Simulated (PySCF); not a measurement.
Frontier levels across methods

Species: Ge2H6.
Cartesian coordinates in Å at the PBE0-D3(BJ)/def2-SVP level; atoms count from 1:
```xyz
8
Ge2H6 angstrom
Ge    -1.203    0.119   -0.024
Ge     1.208   -0.112    0.012
H     -1.806   -0.761   -1.135
H     -1.599    1.583   -0.287
H     -1.800   -0.317    1.326
H      1.600   -1.510    0.524
H      1.834    0.946    0.939
H      1.784    0.071   -1.404
```

Basis pcSseg-2 throughout (PySCF), one geometry. Geometry: PBE0-D3(BJ)/def2-SVP; no solvent, vibrations or thermal averaging. The calculation is non-relativistic, for germanium too.

How do the orbital energies and the gap change with the method?

```
   method                    kind  HOMO (eV)  LUMO (eV)  gap (eV)  SCF cycles
     BLYP                     GGA      -6.98      -0.69      6.29          11
    B97-D                     GGA      -7.10      -0.66      6.44          11
     OPBE                     GGA      -7.12      -0.49      6.63          11
      PBE                     GGA      -7.13      -0.70      6.43          11
      KT3                     GGA      -7.20      -0.70      6.51          10
      KT2                     GGA      -7.21      -0.70      6.51          11
      LDA                     LDA      -7.23      -0.89      6.34          11
     BP86                     GGA      -7.23      -0.75      6.48          11
    B97-2           global hybrid      -7.97       0.10      8.07          10
    B3LYP           global hybrid      -7.99      -0.19      7.80          10
     PBE0           global hybrid      -8.20       0.12      8.32          10
 mPW1PW91           global hybrid      -8.23       0.11      8.34          10
BHandHLYP           global hybrid      -9.15       0.84      9.99           9
CAM-B3LYP  range-separated hybrid      -9.43       0.92     10.36          10
  wB97X-D  range-separated hybrid      -9.95       1.76     11.71          10
       HF            Hartree–Fock     -10.67       2.83     13.50           9
  LC-wPBE  range-separated hybrid     -10.74       2.09     12.82          10
```

The HOMO spans 3.75 eV, from BLYP down to LC-wPBE, and the gap runs from 6.29 eV (BLYP) to 13.50 eV (HF). Over the methods BLYP (0 %), B97-D (0 %), OPBE (0 %), PBE (0 %), KT3 (0 %), KT2 (0 %), LDA (0 %), BP86 (0 %), B97-2 (21 %), B3LYP (20 %), PBE0 (25 %), mPW1PW91 (25 %), BHandHLYP (50 %), HF (100 %), a straight line through the gap against the share of exact exchange rises by 0.71 eV for each 10 % (correlation coefficient 0.999). The dipole is below 0.03 D at every level.

The vertical ΔSCF ionisation energy at CAM-B3LYP/def2-SVPD is 10.36 eV; −ε(HOMO) comes closest to it with HF (10.67 eV).

Cost: 18 timed runs behind this (inputs of 8 atoms) took 16 to 45 s of wall time each (median 33 s), on one thread (processor not recorded). For example: TDDFT CAM-B3LYP/def2-SVPD, 16 s; mPW1PW91/pcSseg-2 NMR shielding, 23 s; wB97X-D/pcSseg-2 NMR shielding, 28 s; PBE/pcSseg-2 NMR shielding, 36 s; B97-D/pcSseg-2 NMR shielding, 41 s; KT3/pcSseg-2 NMR shielding, 45 s. The times give a sense of scale, and aren't a controlled comparison.
